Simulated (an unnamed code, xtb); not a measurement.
One start, two levels: HfBr4, start shape: seesaw.

```xyz
5

Hf     0.4856    -0.2958     0.0634
Br     1.3697     1.5781     2.0359
Br    -0.3984    -2.1698    -1.9091
Br     0.3346     1.8088    -1.8684
Br    -1.7915    -0.9213     1.6782
```
Charge 0, spin multiplicity 1.

With GFN2-xTB in xtb the first stationary point (minimum) lies 116.2 kJ/mol below the start; the intended bonds are there, in a shape that is tetrahedral; point group Td.

What does B3LYP (VWN5)/def2-TZVP with def2 ECPs, restricted as run in the unnamed code give from the same start?

The same connectivity: the first stationary point (minimum) lies 370.6 kJ/mol below the start; the intended bonds are there, in a shape that is tetrahedral; point group Td.
Bond lengths (Å): Hf1–Br2 2.491, Hf1–Br3 2.491, Hf1–Br4 2.491, Hf1–Br5 2.491; angles (°): Br2–Hf1–Br3 109.5, Br2–Hf1–Br4 109.5, Br2–Hf1–Br5 109.5, Br3–Hf1–Br4 109.5, Br3–Hf1–Br5 109.5, Br4–Hf1–Br5 109.5. Spin–orbit coupling is left out, which matters for heavy atoms. Bonds are judged by distance (1.2 times the sum of covalent radii, 1.32 for bridging hydrogen, 1.5 where pieces are held stiffly; atoms across a flat four-ring of two O, N, S or halogen bridges, and doubly bridged s-block atoms, are not joined).
